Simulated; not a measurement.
The table gives one normalised radial function P(r) = r R(r) of At30+ in [Kr] 4d10 4f9 (r in bohr). All-electron calculation, non-relativistic Kohn-Sham, LB94 model potential, spin-polarised, spherical densities, point nucleus; open shells are filled with parallel spins first (spin-orbit coupling, left out, can overturn this in heavy ions); relativity is left out, which matters for an element this heavy. Program: a radial shooting solver on a logarithmic mesh with Libxc functionals.

r         P
0.001227   0.0000
0.001384   0.0000
0.001572   0.0001
0.001773   0.0001
0.001999   0.0001
0.002254   0.0002
0.002541   0.0003
0.002888   0.0004
0.003256   0.0006
0.003672   0.0008
0.00414    0.0012
0.004705   0.0017
0.005305   0.0024
0.005981   0.0033
0.006744   0.0047
0.007604   0.0066
0.008642   0.0094
0.009744   0.0130
0.01099    0.0180
0.01239    0.0248
0.01397    0.0340
0.01587    0.0474
0.0179     0.0642
0.02018    0.0863
0.02275    0.1152
0.02565    0.1524
0.02916    0.2032
0.03287    0.2628
0.03706    0.3356
0.04179    0.4224
0.04712    0.5227
0.05355    0.6424
0.06038    0.7617
0.06808    0.8801
0.07676    0.9865
0.08654    1.0661
0.09836    1.1019
0.1109     1.0698
0.125      0.9568
0.141      0.7516
0.159      0.4521
0.1807     0.0419
0.2037    -0.3985
0.2297    -0.8499
0.259     -1.2611
0.2943    -1.5994
0.3318    -1.7819
0.3741    -1.8153
0.4218    -1.7053
0.4756    -1.4805
0.5406    -1.1648
0.6095    -0.8512
0.6872    -0.5662
0.7748    -0.3393
0.8736    -0.1811
0.9929    -0.0803
1.119     -0.0322
1.262     -0.0109

Which n and l does it have? It may be an empty orbital.

Answer. n = 4, l = 2: the number of nodes gives n - l - 1 = 1, the rise at small r (about r^(l+1)) gives l, and the extent must fit the shell. The curve is that of 4d down; the table hardly tells the two spins apart. 4d down: eigenvalue -1402.5 eV, 1 radial node at r = 0.183 bohr, <r> = 0.389 bohr, 90 % of the charge inside 0.570 bohr.

Run time: the calculation behind this took 0.29 s of wall time on one thread (processor not recorded).
